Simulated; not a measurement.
cis-Ni(H2O)2(tfac)2 (C10H12F6NiO6). Charge 0, multiplicity 3. Geometry PBE-D4/def2-SVP.

```xyz
35

C     0.5908   -1.1539   -1.5162
C     1.2114   -2.5299   -1.4533
C     1.2837   -0.1248   -2.2161
C     0.8463    1.2026   -2.3088
C     1.6574    2.1944   -3.1643
C    -1.6503   -0.6832    2.1706
C    -2.5607   -1.5348    3.0277
C    -0.2617   -0.6509    2.4897
C     0.6865    0.1429    1.8309
C     2.1702   -0.0331    2.2093
F     0.9345    2.5807   -4.2397
F     2.8224    1.6786   -3.6146
F     1.9462    3.3013   -2.4448
F     2.8059   -0.6985    1.2079
F     2.3530   -0.7426    3.3464
F     2.7801    1.1567    2.3602
Ni   -1.1196    0.8119   -0.2676
O    -2.9496    0.3886   -1.2950
O    -1.4769    2.8677    0.2260
O    -0.5135   -1.0063   -0.8928
O    -0.1860    1.7321   -1.7790
O    -2.1861   -0.0417    1.2101
O     0.5153    0.9857    0.8892
H    -3.3524    0.0346   -0.4694
H    -2.6325   -0.4212   -1.7462
H    -1.0182    3.1603   -0.5956
H    -0.7694    2.9410    0.9000
H     0.4211   -3.3004   -1.3779
H     1.8191   -2.5801   -0.5242
H     1.8784   -2.7415   -2.3097
H     2.2199   -0.3870   -2.7230
H    -2.2021   -2.5840    3.0537
H    -3.5924   -1.5066    2.6332
H    -2.5614   -1.1685    4.0750
H     0.0906   -1.2902    3.3087
```

LC-ωPBE has ω = 0.4 bohr⁻¹. Single mean-field runs in def2-TZVP are fitted with def2-universal-jkfit.

Task: Estimate the α-spin orbital energies around the gap (eV) with PBE-D4/def2-SVP, PBE-D4/def2-TZVP, r2SCAN-D4/def2-TZVP, PBE0-D4/def2-SVP, LC-ωPBE/def2-TZVP.

Result: 
| orbital | PBE-D4/def2-SVP | PBE-D4/def2-TZVP | r2SCAN-D4/def2-TZVP | PBE0-D4/def2-SVP | LC-ωPBE/def2-TZVP |
| --- | --- | --- | --- | --- | --- |
| HOMO−13 | -8.85 | -9.10 | -9.52 | -10.83 | -13.83 |
| HOMO−12 | -8.58 | -8.89 | -9.41 | -10.71 | -13.72 |
| HOMO−11 | -8.54 | -8.78 | -9.16 | -10.31 | -13.33 |
| HOMO−10 | -7.77 | -8.04 | -8.54 | -10.02 | -12.99 |
| HOMO−9 | -7.55 | -7.85 | -8.36 | -9.96 | -12.93 |
| HOMO−8 | -7.07 | -7.36 | -7.87 | -9.66 | -12.55 |
| HOMO−7 | -6.76 | -7.00 | -7.43 | -9.41 | -12.25 |
| HOMO−6 | -6.42 | -6.76 | -7.37 | -9.14 | -12.00 |
| HOMO−5 | -6.07 | -6.47 | -7.15 | -8.73 | -11.66 |
| HOMO−4 | -6.00 | -6.38 | -7.10 | -8.68 | -11.60 |
| HOMO−3 | -5.89 | -6.14 | -6.43 | -7.55 | -10.34 |
| HOMO−2 | -5.39 | -5.68 | -6.04 | -7.19 | -9.93 |
| HOMO−1 | -5.07 | -5.38 | -5.97 | -7.01 | -9.64 |
| HOMO | -4.81 | -5.10 | -5.73 | -6.87 | -9.47 |
| LUMO | -2.55 | -2.80 | -2.71 | -1.82 | 0.18 |
| LUMO+1 | -2.46 | -2.72 | -2.63 | -1.72 | 0.26 |
| LUMO+2 | -0.19 | -0.56 | -0.01 | 0.67 | 2.44 |
| LUMO+3 | 0.28 | -0.07 | 0.31 | 1.32 | 3.21 |
| LUMO+4 | 0.53 | 0.15 | 0.55 | 1.60 | 3.33 |
| LUMO+5 | 0.90 | 0.36 | 0.93 | 1.91 | 3.52 |
| β HOMO | -4.83 | -5.20 | -5.72 | -6.77 | -9.37 |
| β LUMO | -2.99 | -3.36 | -2.86 | -1.86 | 0.12 |

Wall-clock times with 35 atoms in the input: PBE-D4/def2-SVP single point, 5 s; PBE0-D4/def2-SVP single point, 6.5 s; r2SCAN-D4/def2-TZVP single point, 8.5 s; PBE-D4/def2-TZVP single point, 8.5 s; LC-wPBE/def2-TZVP single point, 12 s. They ran on one NVIDIA H100 GPU, with 2 threads of AMD EPYC 7R13. Launch command: `dft run in.yaml --threads 2 --pin off --events-out ev --progress --plain --max-ram 20480MiB --backend cuda --devices 0, --max-vram 18GiB`. This isn't a like-for-like benchmark. The hosts and some GPUs were shared, and the program was a development build.
